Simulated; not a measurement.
Reactions of C$_{3}$H$_{8}$BNO (`BC(O)C(=C)N`).

Program: an electronic-structure code. Geometries: PBE0-D4/def2-TZVP. ΔE: electronic, gas phase. CBS: MP2 limit from def2 TZ/QZ plus the TZ coupled-cluster correction, frozen cores. This one scheme is used for every species, atoms too. Double bonds are as drawn, so ΔE can hold a change between cis and trans. No spin–orbit coupling; open shells (•) take unrestricted orbitals. Spin–orbit coupling would lower the free atoms: a little for B, C, O. def2 core potentials past Kr. For I outer-core shells are correlated without core-valence functions, so the limit isn't a true one: a few kJ/mol of doubt a bond, and 10 to 20 or more in all where bonds break to atoms. Each species was taken in one conformer, which may not be the lowest. Close contacts that the SMILES don't draw, and that count in the energies: O···B 1.68 Å in `BCO`.

| reaction | CCSD/CBS(def2) (kJ/mol) | MP2/CBS(def2) (kJ/mol) | CCSD(T)/CBS(def2) (kJ/mol) |
| --- | --- | --- | --- |
| `BC(O)C(=C)N` → `B/C=C(\O)CN` | -25 | -26 | -26 |
| `BC(O)C(=C)N` → B• + 3 C• + 8 H• + N• + O• | 5356 | 5543 | 5442 |
| `BC(O)C(=C)N` → `C/N=C(\C)BO` | -203 | -205 | -204 |
| `BC(O)C(=C)N` + HI → `C=C(N)I` + `BCO` | 38 | 21 | 31 |
| `BC(O)C(=C)N` → `COCBC=N` | 31 | 46 | 33 |
| `BC(O)C(=C)N` + NH₃ → `C=C(N)N` + `BCO` | 25 | 22 | 23 |

Largest T1 diagnostic: 0.014, for B•.

Wall times of runs on species here (2 to 14 atoms): PBE0-D4/def2-TZVP relaxation (9 runs), 2 s to 2 min each; PBE0-D4/def2-TZVP vibrational analysis (7 runs), 3.6 s to 4 min each. They ran on 2 to 4 threads of various AMD EPYC, Arm Neoverse and Intel Xeon processors (where recorded). Some hosts were shared with other jobs. The program was a development build.
